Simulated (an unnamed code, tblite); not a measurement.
Forces on the cluster Si₆C₃ at its B3LYP-D4/def2-SVP geometry. Charge 0, multiplicity 1.

The xTB rows come from tblite. The restricted singlet is unstable towards broken spin symmetry in Hartree–Fock (as tested in another run); at PBE-D4/def2-TZVP this wasn't settled. Another isomer (singlet) lies 0.63 eV lower at PBE0-D4/def2-TZVP; other spin states weren't run for this one.

GFN1-xTB (tblite), largest force 1.33 eV/Å:

```xyz
9
positions Å, forces eV/Å
Si   -1.364   -1.586   -0.912   -0.258    0.468   -0.366
Si    1.499    0.907   -1.744    0.000   -0.320    0.036
Si   -0.734    0.010   -2.595    0.376   -0.379   -0.123
Si   -1.898   -0.776    1.189    0.460    0.383    0.250
Si   -0.465    0.794    2.535   -0.963   -0.419    0.240
Si    2.395    0.209    0.508    0.190    0.296   -0.857
C     0.839    0.219    1.421    1.164    0.199    0.603
C    -0.272   -0.002    0.503   -0.949   -0.295   -0.540
C     0.001    0.225   -0.905   -0.020    0.066    0.758
```

GFN2-xTB (tblite), largest force 2.12 eV/Å:

```
Si -0.855 0.045 0.040
Si 0.192 -0.615 0.821
Si 0.101 -0.488 0.742
Si 1.559 0.527 -0.579
Si -1.173 -0.279 0.752
Si 0.393 0.488 -1.058
C -0.559 -0.373 -0.269
C 0.709 0.350 -1.962
C -0.366 0.346 1.513
```

PBE-D4/def2-TZVP (unnamed code), largest force 0.46 eV/Å:

```
Si 0.147 0.405 -0.147
Si 0.031 -0.084 0.051
Si 0.148 -0.161 0.026
Si 0.117 0.083 0.217
Si -0.208 -0.190 -0.283
Si -0.142 0.077 -0.347
C 0.167 -0.039 0.164
C -0.107 0.034 -0.020
C -0.153 -0.124 0.340
```

Wall times with 9 atoms in the input: PBE-D4/def2-TZVP single point in the unnamed code, 8.5 s on 4 threads, on Arm Neoverse V1. The hosts were shared with other jobs. The unnamed code was a development build.
